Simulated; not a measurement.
Start from `IC1CO1` and change one atom or group to get `ClC1CO1`.

PBE0-D4/def2-TZVP geometries, multiplicity 1.

Elements past krypton have def2 core potentials.

| property | `IC1CO1` |
| --- | --- |
| ideal-gas entropy at 298 K and 1 bar (rigid rotor, harmonic PBE0-D4/def2-TZVP) / J/(mol·K) | 299 |
| size of the dipole moment (ωB97M-V/def2-TZVPP) / D | 2.03 |
| size of the dipole moment (B3LYP/def2-TZVPP) / D | 2.04 |
| HOMO energy (PBE0/def2-TZVPP) / eV | -7.43 |
| HOMO–LUMO gap (PBE/def2-TZVPP) / eV | 4.44 |
| HOMO–LUMO gap (PBE0/def2-TZVPP) / eV | 6.51 |

Question: Give the same properties after the change, and the shifts. (Best estimate.)

Answer: the program gave:
```json
{"property": "ideal-gas entropy at 298 K and 1 bar (rigid rotor, harmonic PBE0-D4/def2-TZVP) / J/(mol·K)", "`ClC1CO1`": "279", "shift": "-20"}
{"property": "size of the dipole moment (ωB97M-V/def2-TZVPP) / D", "`ClC1CO1`": "2.16", "shift": "0.13"}
{"property": "size of the dipole moment (B3LYP/def2-TZVPP) / D", "`ClC1CO1`": "2.15", "shift": "0.11"}
{"property": "HOMO energy (PBE0/def2-TZVPP) / eV", "`ClC1CO1`": "-8.35", "shift": "-0.92"}
{"property": "HOMO–LUMO gap (PBE/def2-TZVPP) / eV", "`ClC1CO1`": "6.59", "shift": "2.15"}
{"property": "HOMO–LUMO gap (PBE0/def2-TZVPP) / eV", "`ClC1CO1`": "9.20", "shift": "2.69"}
```

With PBE0 the HOMO falls by 0.92 eV and the LUMO rises by 1.77 eV, so the gap widens by about 2.69 eV. PBE moves the HOMO by -0.60 eV and ωB97M-V by -1.05 eV. Dipoles are sizes alone; their direction can turn.

B3LYP here is the variant with VWN-RPA as its local correlation; programs differ in this.

Spin–orbit coupling is left out; it splits and shifts lone-pair levels of the heavy atoms by tenths of an eV.

Positive LUMOs are unbound, so they and the gaps depend on the basis.

Wall-clock times of runs on species here (7 atoms): PBE0-D4/def2-TZVPP single point (2 runs), 1.5 to 3.4 s each; B97M-V/def2-TZVPP single point (2 runs), 4.5 to 12 s each; wB97M-V/def2-TZVPP single point (2 runs), 4.8 to 14 s each; PBE0-D4/def2-TZVP relaxation (2 runs), 11 to 31 s each; PBE0-D4/def2-TZVP vibrational analysis (2 runs), 45 s to 2 min each. They ran on 2 to 4 threads of Arm Neoverse V1 (where recorded). Some hosts were shared, so the times are rough. The program was a development build.
